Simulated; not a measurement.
Reaction (ligand exchange at the Si–N bond): `[SiH3]NC(Cl)=[Se]` + `[OH][Ge][OH]` → `[OH][Ge][O][SiH3]` + `NC(Cl)=[Se]`

Program: an electronic-structure code. Geometries: PBE0-D4/def2-TZVP. ΔE: electronic, gas phase. CBS: MP2 limit from def2 TZ/QZ plus the TZ coupled-cluster correction, frozen cores. Functionals use def2-TZVPP. For Ge, Se outer-core shells are correlated without core-valence functions, which leaves a few kJ/mol of doubt a bond. Scalar relativity is left out up to krypton. One conformer a species, not always the lowest.

| level | ΔE (kcal/mol) |
| --- | --- |
| BLYP-D4 | -13.6 |
| r2SCAN0-D4 | -15.2 |

Q: What does CCSD(T)/CBS give? (An estimate is asked.)

A: The calculation gave: -13.9 kcal/mol. The listed levels differ from it by 0.3, -1.3 kcal/mol.

Q: What do rigid-rotor, harmonic-oscillator terms from PBE0-D4/def2-TZVP frequencies (298.15 K, 1 bar) make of the CCSD(T)/CBS value? (An estimate is asked.)

A: Computed: ΔZPE = +0.6 kcal/mol, ΔH = -13.2 kcal/mol, ΔS = 22 J/(mol·K), ΔG = -14.8 kcal/mol.

Largest T1 diagnostic among the species: 0.016.

From BLYP to BHLYP (50 % exact exchange), in def2-TZVPP and without D4, ΔE moves by −1.8 kcal/mol. In def2-TZVPP, CCSD(T) changes the Hartree–Fock value by +4.9 kcal/mol (the triples alone add +0.8 kcal/mol) and MP2 changes it by +5.4 kcal/mol.

CCSD(T)/CBS has its own doubt, a few kJ/mol and more with outer-core shells, so smaller differences from it don't rank the levels.

Wall-clock times of runs on species here (5 to 9 atoms): BLYP-D4/def2-TZVPP single point (4 runs), 1 to 2.4 s each; r2SCAN0-D4/def2-TZVPP single point (4 runs), 2.5 to 6.5 s each; PBE0-D4/def2-TZVP relaxation (4 runs), 13 to 51 s each; PBE0-D4/def2-TZVP vibrational analysis (4 runs), 34 s to 2.8 min each. They ran on 2 to 4 threads of AMD EPYC 7B13 or Arm Neoverse V1 (where recorded). Some hosts were shared with other jobs. The program was a development build.
